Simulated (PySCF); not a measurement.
An unknown is described by computed data only.

Formula: C4F6.

* Rotational structure: rotational constants A, B, C: 2.484, 0.841, 0.628 GHz [PBE0-D3(BJ)/def2-SVP]
* Valence photoelectron: vertical ionisation energy: 9.39 eV [ΔSCF CAM-B3LYP/def2-SVPD]
* 13C NMR: chemical shifts (computed TMS as zero) by class: 168.3 (2 C), 133.2 (2 C) ppm [GIAO CAM-B3LYP/pcSseg-2]
* Dipole: 0.00 D by symmetry (numerical residue 0.01 D) [CAM-B3LYP/def2-SVPD]
* Couplings: largest of the computed one-bond spin–spin couplings (means over like bonds): 19F–13C -376.7 (×2), 19F–13C -370.8 (×2), 19F–13C -300.0 (×2) Hz [B3LYP/pcJ-1]
* Triplet: lowest triplet excitation (Tamm–Dancoff): 3.17 eV [TDA CAM-B3LYP/def2-SVPD]

Electronic properties: PySCF, gas phase, density fitting. Levels stand in brackets. Isolated species at its PBE0-D3(BJ)/def2-SVP geometry (one conformer only). NMR classes are plain means over equivalent atoms (diastereotopic ones count apart unless rotation or inversion swaps them), as if these changed places fast.

**Question.** Propose a structure and show how it fits.

**Answer.** Numbering: `[F:1][C:2]([F:3])=[C:4]([F:5])[C:6]([F:7])=[C:8]([F:9])[F:10]`. Its formula, C4F6, gives 2 degrees of unsaturation: 0 rings and 2 π bonds in the structure found. 4 carbons fall into 2 classes; from least to most shielded: =CF2 carbon [C2/C8] (168.3 ppm, 2 C), vinylic C–F carbon [C4/C6] (133.2 ppm, 2 C). The couplings run between: -376.7 Hz, vinyl fluorine [F1] and =CF2 carbon [C2] (with 1 like pair); -370.8 Hz, vinyl fluorine [F3] and =CF2 carbon [C2] (with 1 like pair); -300.0 Hz, vinyl fluorine [F5] and vinylic C–F carbon [C4] (with 1 like pair). The first electron is taken from the HOMO, whose largest Löwdin shares are 0.18 on a =CF2 carbon, 0.17 on a =CF2 carbon and 0.15 on each of 2 atoms of one kind (vinylic C–F carbon). The vanishing dipole is forced by symmetry. The optimised geometry has point group C2h and is an asymmetric top. Structure: `FC(F)=C(F)C(F)=C(F)F` (hexafluoro-1,3-butadiene). Computed isomers that give other values at the same levels: `FC(F)(F)C#CC(F)(F)F` (rotational constant A: 2.866 GHz; this holds for the one conformer computed). The assignments are read from this structure; whether some other isomer fits the data as well wasn't checked.

Shape of the structure used: `[F:1][C:2]([F:3])=[C:4]([F:5])[C:6]([F:7])=[C:8]([F:9])[F:10]`: C2–C4–C6–F7 1°.

Wall-clock times with 10 atoms in the input: B3LYP/pcJ-1 indirect spin-spin coupling, 76 s; PBE0-D3(BJ)/def2-SVP geometry optimisation (2 runs), 69 to 92 s each; CAM-B3LYP/pcSseg-2 NMR shielding, 90 s; TDDFT CAM-B3LYP/def2-SVPD, 1.9 min. They ran on one thread (processor not recorded). This isn't a like-for-like benchmark.
